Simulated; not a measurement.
Mc, 115 electrons, occupied as [Rn] 5f14 6d10 7s2 7p3 (a chosen configuration; the ground configuration is not known). Method: scalar-relativistic Kohn-Sham, XLYP, spin-unpolarised, spherical densities, point nucleus; computed with a radial shooting solver on a logarithmic mesh with Libxc functionals.

X-ray form factor f0, the Fourier transform of the density (f0(0) = 115):

| sin(theta)/lambda (1/angstrom) | f0 (electrons) |
|---|---|
| 0.05 | 113.313 |
| 0.1 | 109.135 |
| 0.15 | 103.905 |
| 0.2 | 98.440 |
| 0.25 | 93.075 |
| 0.3 | 87.962 |
| 0.4 | 78.758 |
| 0.5 | 70.964 |
| 0.6 | 64.382 |
| 0.8 | 53.931 |
| 1 | 46.096 |
| 1.25 | 38.920 |
| 1.5 | 33.683 |
| 2 | 25.938 |

Time and hardware: the run behind this took 0.24 s on one thread (processor not recorded).
